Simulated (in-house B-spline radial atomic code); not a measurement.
The outermost shell (largest non-relativistic mean radius) with and without relativity; Dirac values are averaged over j. Computed with a radial B-spline atomic code at the basis-set limit: non-relativistic Hartree-Fock and Dirac-Hartree-Fock, averages of the configuration (point nuclei without relativity, finite nuclei with it).

For ions that NIST doesn't list, the configuration is carried over from the isoelectronic series.

```csv
ion,configuration,outermost shell,radius non-relativistic (bohr),radius Dirac (bohr),radius change (%),level non-relativistic (eV),level Dirac (eV),spin-orbit splitting (eV)
Ti4+,[Ne] 3s2 3p6,3p,1.0334,1.0316,-0.17586,-99.343,-99.421,0.77194
Cr4+,[Ar] 3d2,3d,1.0115,1.0148,0.32709,-68.814,-68.485,0.11202
Nd4+,[Xe] 4f2,5p,1.6142,1.5874,-1.6601,-68.064,-68.988,3.9647
Sm4+,[Xe] 4f4,5p,1.5618,1.5312,-1.9583,-70.352,-71.56,4.5658
Eu4+,[Xe] 4f5,5p,1.5375,1.5051,-2.1067,-71.456,-72.811,4.8876
Rn4+,[Xe] 4f14 5d10 6s2 6p2,6p,2.1763,2.0977,-3.6132,-48.380,-49.802,5.3028
Fr4+,[Xe] 4f14 5d10 6s2 6p3,6p,2.0904,2.0147,-3.6196,-51.073,-52.601,6.1359
Bk4+,[Rn] 5f7,6p,1.6703,1.5693,-6.0485,-67.147,-72.138,15.176
Es4+,[Rn] 5f9,6p,1.6264,1.5184,-6.6389,-68.985,-74.853,17.252
Rg4+,[Rn] 5f14 6d5 7s2,7s,2.5769,2.1188,-17.78,-41.967,-52.383,-
Fl4+,[Rn] 5f14 6d9 7s1,7s,2.5,1.9739,-21.045,-43.087,-57.021,-
```

Timing: 22 timed runs behind this took 0.04 to 2.3 s of wall time each (median 0.48 s), on one thread (processor not recorded).
